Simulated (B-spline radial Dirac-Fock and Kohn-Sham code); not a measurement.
## What relativity does to the binding energies of No³⁹⁺

System: the No³⁹⁺ ion, configuration [Kr] 4d10 4f14 5s2 5p1.

Both columns are ΔSCF binding energies of the configuration average from a radial atomic solver: non-relativistic Hartree-Fock with a point nucleus, and Dirac-Fock with a finite nucleus and the Coulomb interaction alone, averaged over the two j levels with weights 2j+1.

```csv
shell,Hartree-Fock (eV),Dirac-Fock (eV),shift (eV),shift (%)
1s,126505.2,151678.0,+25172.84,+19.90
2s,23665.4,30782.9,+7117.48,+30.08
2p,22990.9,25488.8,+2497.88,+10.86
3s,7192.7,9078.4,+1885.71,+26.22
3p,6857.1,7600.5,+743.41,+10.84
3d,6239.7,6230.2,-9.52,-0.15
4s,2852.4,3414.5,+562.13,+19.71
4p,2688.7,2912.7,+223.97,+8.33
4d,2388.2,2395.2,+7.00,+0.29
4f,1972.2,1929.4,-42.87,-2.17
5s,1457.3,1654.5,+197.16,+13.53
5p,1390.5,1471.0,+80.51,+5.79
```

Relativity binds 1s, 2s, 2p, 3s, 3p, 4s, 4p, 4d, 5s, 5p more strongly, among those listed most of all 2s in relative terms, and 3d, 4f more weakly, because the contracted s and p shells screen the nucleus better.

Values without a named source are computed, but for edge energies of neutral atoms, which are taken from tables.
